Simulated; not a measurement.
CH8AlNOSi can be A, `[NH2][Al]([OH])[CH2][SiH3]`, or B, `NCO[SiH2][AlH2]`.

Gas-phase electronic energies from the program, PBE0-D4/def2-TZVP geometries. CCSD(T)/CBS is the MP2 limit (def2-TZVPP, def2-QZVPP) plus CCSD(T) − MP2 in def2-TZVPP, frozen cores. Functionals use def2-TZVPP. B3LYP here is the variant with VWN-RPA as its local correlation; programs differ in this. Each species was taken in one conformer, which may not be the lowest.

(1) Which is lower in electronic energy at CCSD(T)/CBS, and by how much? (An estimate is asked.)

(2) Give E(B) − E(A) in kcal/mol with B3LYP, LDA (SPW92), B2PLYP, CCSD(T)/def2-SVP, BLYP-D4, CCSD/def2-TZVPP, HF/def2-TZVPP. (Best estimate.)

(3) Does the order hold for the free energy at 298.15 K (harmonic terms from PBE0-D4)? (An estimate is asked.)

Largest T1 diagnostic: 0.012.

## Answers

(1) Computed: A, by 75.6 kcal/mol.

(2) The program gave: B3LYP 71.6, LDA (SPW92) 68.2, B2PLYP 74.4, CCSD(T)/def2-SVP 67.8, BLYP-D4 70.7, CCSD/def2-TZVPP 73.8, HF/def2-TZVPP 69.2. None reverses the order clearly.

(3) The program gave: Yes: G(B) − G(A) = +75.2 kcal/mol, for one conformer each. Modes under 60 cm⁻¹, often nearly free rotors, make the harmonic entropy too high.

From PBE to PBE0 (25 % exact exchange), in def2-TZVPP and without D4, E(B) − E(A) moves by +1.6 kcal/mol. At CCSD(T), def2-SVP lies −7.9 kcal/mol from the extrapolated value and def2-TZVPP −1.6 kcal/mol.

Wall times of runs on species here (13 atoms): BLYP-D4/def2-TZVPP single point (2 runs), 1.7 to 2.8 s each; CCSD(T)/def2-SVP single point (2 runs), 4.1 to 7 s each; PBE0-D4/def2-TZVP relaxation (2 runs), 36 to 57 s each; CCSD(T)/def2-TZVPP single point (2 runs), 2.1 to 4.3 min each. They ran on 4 threads of Arm Neoverse V1 or Intel Xeon Platinum 8488C. The hosts were shared with other jobs. The program was a development build.
